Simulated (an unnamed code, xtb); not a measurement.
C3HFK: which of two structures lies lower

Structure X is a doublet given by its coordinates and structure Y is `FC=C=[C][K]`, a doublet. Both are isolated molecules in the gas phase, relaxed with r2SCAN-D4/def2-SVP.

X (Å):

```yaml
atoms:
  - { symbol: C, position_ang: [-3.5030, -0.9867, 0.7419] }
  - { symbol: C, position_ang: [-2.2705, -0.9415, 0.4111] }
  - { symbol: C, position_ang: [-0.9373, -0.7036, 0.2766] }
  - { symbol: F, position_ang: [-0.3703, 0.2169, 1.1899] }
  - { symbol: K, position_ang: [-2.6491, 0.7886, 2.5770] }
  - { symbol: H, position_ang: [-0.1773, -1.0829, -0.4059] }
```

Close contacts (Å): C1–C2 1.28, C1–K5 2.69, C2–C3 1.36, C2–K5 2.80, C3–F4 1.42, F4–K5 2.73, C3–H6 1.09.

Y (Å):

```yaml
atoms:
  - { symbol: C, position_ang: [-1.1129, 2.0042, 0.4150] }
  - { symbol: C, position_ang: [0.0224, 2.3631, -0.0166] }
  - { symbol: C, position_ang: [1.2485, 2.7731, -0.4533] }
  - { symbol: F, position_ang: [1.8104, 2.2536, -1.5794] }
  - { symbol: K, position_ang: [-3.4542, 1.1112, 1.1077] }
  - { symbol: H, position_ang: [1.8921, 3.5229, 0.0169] }
```

Problem. Estimate E(Y) − E(X) at the level CCSD(T)/def2-SVP.

Solution. Calculated at CCSD(T)/def2-SVP: E(Y) − E(X) = +1.75 kcal/mol, so structure X lies lower.

How the difference moves with the method:

```csv
level,geometry,E(Y) − E(X) (kcal/mol),departure from the last row (kcal/mol),"job, with rough time for the two"
r2SCAN-D4/def2-SVP,r2SCAN-D4/def2-SVP,+2.08,+0.33,"optimisation, 73 s"
HF/def2-SVP,r2SCAN-D4/def2-SVP,−0.81,−2.56,part of the CCSD(T) run
MP2/def2-SVP,r2SCAN-D4/def2-SVP,+2.96,+1.21,part of the CCSD(T) run
CCSD(T)/def2-SVP,r2SCAN-D4/def2-SVP,+1.75,,"single point, 39 s"
```

HF/def2-SVP puts the two in the other order. The largest departure from CCSD(T)/def2-SVP is that of HF/def2-SVP, 2.56 kcal/mol. Levels run at GFN2-xTB geometries aren't shown.

With harmonic frequencies from r2SCAN-D4/def2-SVP (ideal gas, rigid rotor, one conformer each, 298.15 K, 1 atm): on the last row, ΔE + ΔZPE = +2.06 kcal/mol. A mode under 50 cm⁻¹ makes harmonic enthalpies and free energies unreliable, so none is given.

Open shells are spin-unrestricted, with notable spin contamination under HF/def2-SVP, MP2/def2-SVP, CCSD(T)/def2-SVP. The correlated steps freeze 9 core orbitals; the last core shell of K is correlated, in a basis made for valence electrons. Codes used: unnamed code; the last row on 2 threads of Intel(R) Xeon(R) Processor @ 2.70GHz on a shared host.
